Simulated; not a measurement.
Reactions of C2H6InNO, SMILES `[CH3][In]([NH2])[CH]=O`.

Isolated molecules relaxed with PBE0-D4/def2-TZVP; ΔE leaves out vibrations. CCSD(T)/CBS is the MP2 limit (def2-TZVPP, def2-QZVPP) plus CCSD(T) − MP2 in def2-TZVPP, frozen cores. This one scheme is used for every species. Functionals use def2-TZVPP. Elements past krypton have def2 core potentials. For Br, Ge, In, Sn outer-core shells are correlated without core-valence functions, which leaves a few kJ/mol of doubt a bond. Scalar relativity is left out up to krypton. Each species was taken in one conformer, which may not be the lowest.

```json
{"reaction": "`[CH3][In]([NH2])[CH]=O` + `[SiH3][O][GeH3]` → `[CH3][In]([NH2])[GeH3]` + `O=CO[SiH3]`", "MP2/CBS(def2) (eV)": "-0.87", "PBE-D4 (eV)": "-0.98", "HF/CBS(def2) (eV)": "-0.70", "CCSD(T)/CBS(def2) (eV)": "-0.83"}
{"reaction": "`[CH3][In]([NH2])[CH]=O` + `N[SiH2]F` → `[CH3][In]([NH2])[NH2]` + `O=C[SiH2]F`", "MP2/CBS(def2) (eV)": "0.56", "PBE-D4 (eV)": "0.65", "HF/CBS(def2) (eV)": "0.67", "CCSD(T)/CBS(def2) (eV)": "0.57"}
{"reaction": "`[CH3][In]([NH2])[CH]=O` + `BrC1CO1` → `[CH3][In]([NH2])[Br]` + `O=CC1CO1`", "MP2/CBS(def2) (eV)": "-2.46", "PBE-D4 (eV)": "-2.19", "HF/CBS(def2) (eV)": "-2.72", "CCSD(T)/CBS(def2) (eV)": "-2.40"}
{"reaction": "`[CH3][In]([NH2])[CH]=O` + CH₃OH → `C[O][In]([CH3])[NH2]` + `C=O`", "MP2/CBS(def2) (eV)": "-0.69", "PBE-D4 (eV)": "-0.46", "HF/CBS(def2) (eV)": "-0.63", "CCSD(T)/CBS(def2) (eV)": "-0.63"}
{"reaction": "`[CH3][In]([NH2])[CH]=O` + `C[NH][SnH2][OH]` → `[CH3][In]([CH3])[NH2]` + `O=C[NH][SnH2][OH]`", "MP2/CBS(def2) (eV)": "-1.86", "PBE-D4 (eV)": "-1.73", "HF/CBS(def2) (eV)": "-1.69", "CCSD(T)/CBS(def2) (eV)": "-1.76"}
```

Largest T1 diagnostic: 0.016, for `[CH3][In]([NH2])[CH]=O`.

Wall times of runs on species here (4 to 13 atoms): PBE-D4/def2-TZVPP single point (16 runs), 0.4 to 5.5 s each on 2 to 4 threads, plus one NVIDIA H100 GPU for 2 of the runs; PBE0-D4/def2-TZVP vibrational analysis (14 runs), 4 s to 3.9 min each on 2 to 4 threads, plus one NVIDIA H100 GPU for 2 of the runs. They ran on various AMD EPYC, Arm Neoverse and Intel Xeon processors (where recorded). Some hosts and some GPUs were shared with other jobs. The program was a development build.
